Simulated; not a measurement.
Values are calculated unless marked as measured or tabulated.
Lr16+, configuration [Hg] 5f7.

Level of theory: non-relativistic Kohn-Sham, LB94 model potential, spin-polarised, spherical densities, point nucleus; open shells are filled with parallel spins first (spin-orbit coupling, left out, can overturn this in heavy ions); relativity is left out, which matters for an element this heavy (a radial shooting solver on a logarithmic mesh with Libxc functionals).

Energy parts (hartree):
kinetic: 33526.1430
electron-nucleus: -78471.0876
Hartree: 11974.7099
(The LB94 potential has no energy functional, so no total or exchange-correlation energy is given.)

Orbitals (lengths in bohr, moments of r in powers of bohr; r(max) is where P^2 peaks; r(90%) holds 90 % of the orbital's charge):
orbital,occ.,eigenvalue (hartree),<1/r>,<r>,r(max),r(90%)
1s down,1,-4689.571,102.5,0.01466,0.009744,0.0260
1s up,1,-4689.571,102.5,0.01466,0.009744,0.0260
2s down,1,-842.9473,24.42,0.06108,0.05253,0.0934
2s up,1,-842.9434,24.42,0.06108,0.05253,0.0934
2p down,3,-819.3832,24.49,0.05142,0.04059,0.0828
2p up,3,-819.3801,24.49,0.05142,0.04059,0.0828
3s up,1,-229.7835,9.718,0.1507,0.1409,0.219
3s down,1,-229.7419,9.720,0.1507,0.1409,0.219
3p up,3,-217.8726,9.696,0.1425,0.1317,0.211
3p down,3,-217.8376,9.697,0.1424,0.1317,0.211
3d up,5,-195.5199,9.663,0.1228,0.1021,0.189
3d down,5,-195.5009,9.664,0.1228,0.1021,0.189
4s up,1,-70.44697,4.500,0.3150,0.3031,0.446
4s down,1,-70.43761,4.497,0.3152,0.3032,0.447
4p up,3,-64.69927,4.435,0.3126,0.2988,0.448
4p down,3,-64.68677,4.431,0.3127,0.2989,0.448
4d up,5,-53.90774,4.308,0.3048,0.2848,0.447
4d down,5,-53.88613,4.304,0.3049,0.2850,0.447
4f up,7,-38.80140,4.118,0.2843,0.2356,0.432
4f down,7,-38.76112,4.115,0.2845,0.2357,0.433
5s up,1,-24.64533,2.197,0.6228,0.6008,0.872
5s down,1,-24.54404,2.204,0.6214,0.5999,0.871
5p up,3,-22.22471,2.118,0.6398,0.6127,0.902
5p down,3,-22.11749,2.126,0.6381,0.6116,0.900
5d up,5,-17.86024,1.951,0.6797,0.6389,0.973
5d down,5,-17.74192,1.960,0.6775,0.6374,0.970
5f up,7,-12.36779,1.656,0.7724,0.6960,1.14
5f down,0,-12.23440,1.666,0.7691,0.6931,1.13
6s up,1,-11.69219,1.148,1.161,1.147,1.60
6s down,1,-11.54399,1.144,1.164,1.146,1.61

The highest occupied level is 6s down at -314.13 eV. The configuration is held as typed, so some empty levels lie below it. The spin density at the nucleus is -3.413 e/bohr^3 (1s 0.021, 2s 0.039, 3s -3.322, 4s 5.079, 5s -6.603, 6s 1.372). The electron density at the nucleus is 7.922e+05 e/bohr^3.

Timing: the calculation behind this took 0.24 s (wall time) on one thread (processor not recorded).
